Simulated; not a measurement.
Consider the ligand exchange at a Ge–O bond: `CC(C)(C)[O][Ge][Cl]` + CH₃OH → `C[O][Ge][Cl]` + tert-butanol.

Gas-phase electronic energies from the program, PBE0-D4/def2-TZVP geometries. CBS: MP2 limit from def2 TZ/QZ plus the TZ coupled-cluster correction, frozen cores. This one scheme is used for every species. Functionals use def2-TZVPP. B3LYP here is the variant with VWN-RPA as its local correlation; programs differ in this. For Ge outer-core shells are correlated without core-valence functions, which leaves a few kJ/mol of doubt a bond. Scalar relativity is left out up to krypton. One conformer a species, not always the lowest.

`CC(C)(C)[O][Ge][Cl]`:

```xyz
16

C    -0.697    0.877   -0.863
C     0.183    0.112    0.113
C    -0.599   -0.982    0.823
C     0.809    1.061    1.123
O     1.284   -0.473   -0.597
Ge    1.632   -1.617   -1.880
Cl   -0.369   -2.334   -2.553
H    -0.109    1.632   -1.389
H    -1.502    1.385   -0.326
H    -1.145    0.204   -1.595
H    -1.399   -0.544    1.424
H     0.060   -1.544    1.488
H    -1.047   -1.670    0.105
H     1.398    1.824    0.612
H     1.467    0.513    1.801
H     0.035    1.556    1.714
```

CH₃OH:

```xyz
6

C     0.267    0.160    0.173
O    -0.987   -0.463    0.014
H     0.364    0.417    1.229
H     0.352    1.085   -0.412
H     1.100   -0.502   -0.094
H    -1.095   -0.697   -0.910
```

`C[O][Ge][Cl]`:

Z-matrix (Å, degrees):
```
C
O 1 1.410
H 1 1.093 2 109.0
H 1 1.093 2 112.0 3 -120.9
H 1 1.093 2 109.0 3 118.3
Ge 2 1.762 1 132.6 3 120.9
Cl 6 2.215 2 101.4 1 0.0
```

`CC(C)(C)O`:

```xyz
15

C     1.251    0.505    0.506
C    -0.127    0.196   -0.065
C    -0.012   -0.374   -1.467
C    -0.885   -0.760    0.846
O    -0.867    1.406   -0.214
H     1.774    1.217   -0.137
H     1.166    0.943    1.505
H     1.857   -0.400    0.590
H     0.503    0.332   -2.120
H    -1.005   -0.560   -1.880
H     0.545   -1.313   -1.458
H    -0.361   -1.714    0.944
H    -1.883   -0.950    0.446
H    -0.992   -0.335    1.849
H    -0.964    1.806    0.655
```

```json
{"species": "`CC(C)(C)[O][Ge][Cl]`", "B3LYP-D4 energy (Eh)": "-2770.55224"}
{"species": "CH₃OH", "B3LYP-D4 energy (Eh)": "-115.78095"}
{"species": "`C[O][Ge][Cl]`", "B3LYP-D4 energy (Eh)": "-2652.53887"}
{"species": "`CC(C)(C)O`", "B3LYP-D4 energy (Eh)": "-233.79509"}
```

Work out ΔE.

ΔE = (-2652.53887) + (-233.79509) − (-2770.55224) − (-115.78095) = -0.00077 Eh = -0.5 kcal/mol. CCSD(T)/CBS gives -0.9 kcal/mol.

Largest T1 diagnostic among the species: 0.015.

Leaving LDA and LC-ωPBE aside and taking each functional with its dispersion term where it has one, the values, not all of them listed here, spread over 1.6 kcal/mol, from B2PLYP to BLYP-D4. The D4 term adds +2.4 kcal/mol with B3LYP and +1.5 kcal/mol with PBE0; it sums over pairs of atoms, weighted by their polarisabilities, and B3LYP, whose exchange is more repulsive, gets the larger term.

Wall-clock times of runs on species here (6 to 16 atoms): BLYP-D4/def2-TZVPP single point (4 runs), 1.2 to 7 s each on 2 to 4 threads, plus one NVIDIA H100 GPU for one of the runs; PBE0-D4/def2-TZVPP single point (4 runs), 1.2 to 6.5 s each on 2 to 4 threads, plus one NVIDIA H100 GPU for one of the runs; B3LYP-D4/def2-TZVPP single point (4 runs), 1.6 to 9 s each on 2 to 4 threads, plus one NVIDIA H100 GPU for one of the runs; PBE0-D4/def2-TZVP relaxation (4 runs), 6 to 35 s each on 2 to 4 threads, plus one NVIDIA H100 GPU for one of the runs; CCSD(T)/def2-TZVPP single point (4 runs), 6.5 s to 17 min each on 2 to 4 threads, plus one NVIDIA H100 GPU for one of the runs; PBE0-D4/def2-TZVP vibrational analysis (3 runs), 29 s to 2.3 min each on 2 to 4 threads, plus one NVIDIA H100 GPU for one of the runs. They ran on AMD EPYC 7R13 or Arm Neoverse V1 (where recorded). Some hosts and some GPUs were shared with other jobs. The program was a development build.
